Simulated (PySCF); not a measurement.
```xyz
7

C     -2.1728     0.2074     0.2146
C     -0.9145     0.0652    -0.1123
C      0.3325    -0.0245    -0.2910
N      1.6304    -0.1493    -0.5625
H     -3.1891     0.1029    -0.1483
H      2.1383    -0.9032    -0.1086
H      2.1752     0.7014    -0.6700
```

Charge 0, multiplicity 3.

**Question.** Give the Mulliken and meta-Löwdin atomic charges from PBE0-D4/def2-TZVP // PBE0-D4/def2-SVP (PySCF 2.14.0).

**Answer.** 
```csv
atom,Mulliken (e),meta-Löwdin (e)
C1,-0.17,-0.23
C2,-0.16,-0.09
C3,0.05,0.03
N4,-0.43,-0.40
H5,0.17,0.16
H6,0.27,0.26
H7,0.27,0.26
```
